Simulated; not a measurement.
All-electron atom: Bk33+ in [Kr] 4d10 4f14 5s2 5p2. All-electron calculation, scalar-relativistic Kohn-Sham, LB94 model potential, spin-polarised, spherical densities, finite nucleus; open shells are filled with parallel spins first (spin-orbit coupling, left out, can overturn this in heavy ions); Fermi nuclear charge, rms radius 5.82 fm (estimated from 0.836 A^(1/3) + 0.57 fm). Program: a radial shooting solver on a logarithmic mesh with Libxc functionals.

Normalised radial functions P(r) = r R(r), r in bohr:

| r | 4d up | 4f up | 5s up |
|---|---|---|---|
| 0.0007654 | 0.0000 | 0.0000 | 0.1693 |
| 0.0009887 | 0.0001 | 0.0000 | 0.1976 |
| 0.001287 | 0.0002 | 0.0000 | 0.2295 |
| 0.001663 | 0.0003 | 0.0000 | 0.2620 |
| 0.002165 | 0.0006 | 0.0000 | 0.2953 |
| 0.002797 | 0.0012 | 0.0000 | 0.3242 |
| 0.003642 | 0.0023 | 0.0000 | 0.3456 |
| 0.004705 | 0.0045 | 0.0000 | 0.3513 |
| 0.006127 | 0.0089 | 0.0001 | 0.3323 |
| 0.007914 | 0.0172 | 0.0002 | 0.2790 |
| 0.01031 | 0.0334 | 0.0006 | 0.1778 |
| 0.01331 | 0.0624 | 0.0015 | 0.0306 |
| 0.01733 | 0.1159 | 0.0038 | -0.1627 |
| 0.02239 | 0.2047 | 0.0092 | -0.3577 |
| 0.02916 | 0.3514 | 0.0222 | -0.5003 |
| 0.03766 | 0.5592 | 0.0502 | -0.4947 |
| 0.04904 | 0.8305 | 0.1107 | -0.2649 |
| 0.06335 | 1.0891 | 0.2247 | 0.1570 |
| 0.08249 | 1.2137 | 0.4327 | 0.6022 |
| 0.1066 | 1.0134 | 0.7474 | 0.7128 |
| 0.1387 | 0.3417 | 1.1744 | 0.2448 |
| 0.1792 | -0.6579 | 1.5963 | -0.5673 |
| 0.2334 | -1.6181 | 1.8683 | -1.0298 |
| 0.3015 | -1.9910 | 1.8231 | -0.5013 |
| 0.3925 | -1.6445 | 1.4337 | 0.7575 |
| 0.5071 | -0.9391 | 0.8784 | 1.6117 |
| 0.6603 | -0.3396 | 0.3779 | 1.4319 |
| 0.8529 | -0.0750 | 0.1085 | 0.6973 |
| 1.111 | -0.0079 | 0.0166 | 0.1704 |
| 1.435 | -0.0004 | 0.0013 | 0.0200 |
| 1.868 | 0.0000 | 0.0000 | 0.0008 |

4d up: eigenvalue -1872.0 eV, 1 radial node at r = 0.152 bohr, <r> = 0.324 bohr, 90 % of the charge inside 0.476 bohr. 4f up: eigenvalue -1471.4 eV, 0 radial nodes, <r> = 0.311 bohr, 90 % of the charge inside 0.474 bohr. 5s up: eigenvalue -1293.7 eV, 4 radial nodes at r = 0.0139, 0.0581, 0.150, 0.337 bohr, <r> = 0.557 bohr, 90 % of the charge inside 0.776 bohr.

The run behind this took 0.32 s on one thread (processor not recorded).
